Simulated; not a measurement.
Computed with an electronic-structure code on PBE0-D4/def2-TZVP structures; ΔE is electronic, products minus reactants. CCSD(T)/CBS is the MP2 limit (def2-TZVPP, def2-QZVPP) plus CCSD(T) − MP2 in def2-TZVPP, frozen cores. Functionals use def2-TZVPP. One conformer a species, not always the lowest.

Consider the isomerisation: `NC(=S)[SiH2][SiH3]` → `S[SiH]1C[SiH2]N1`.

```
     level  ΔE (kJ/mol)
r2SCANh-D4       -276.6
  BHLYP-D4       -281.0
   r2SCAN0       -286.2
     BHLYP       -279.4
```

Question: What does CCSD(T)/CBS give? (Best estimate.)

Answer: Computed: -285.1 kJ/mol. The listed levels differ from it by 8.5, 4.1, -1.1, 5.7 kJ/mol.

Question: What do rigid-rotor, harmonic-oscillator terms from PBE0-D4/def2-TZVP frequencies (298.15 K, 1 bar) make of the CCSD(T)/CBS value? (Best estimate.)

Answer: the program gave: ΔZPE = +8.3 kJ/mol, ΔH = -279.7 kJ/mol, ΔS = -31 J/(mol·K), ΔG = -270.4 kJ/mol. Modes under 50 cm⁻¹ make the entropy rough.

Largest T1 diagnostic among the species: 0.017.

From r2SCAN to r2SCAN0 (25 % exact exchange), in def2-TZVPP and without D4, ΔE moves by −16.9 kJ/mol. At CCSD(T), def2-SVP lies +52.9 kJ/mol from the extrapolated value and def2-TZVPP +6.3 kJ/mol.

CCSD(T)/CBS has its own doubt, a few kJ/mol and more with outer-core shells, so smaller differences from it don't rank the levels.

Wall times of runs on species here (12 atoms): PBE0-D4/def2-TZVPP single point (2 runs), 1.6 to 4.8 s each; CCSD(T)/def2-SVP single point (2 runs), 2.3 to 6.5 s each; PBE0-D4/def2-TZVP relaxation (2 runs), 15 to 67 s each; CCSD(T)/def2-TZVPP single point (2 runs), 65 s to 3.8 min each. They ran on 4 threads of AMD EPYC 9R45 or Arm Neoverse V1. The hosts were shared with other jobs. The program was a development build.
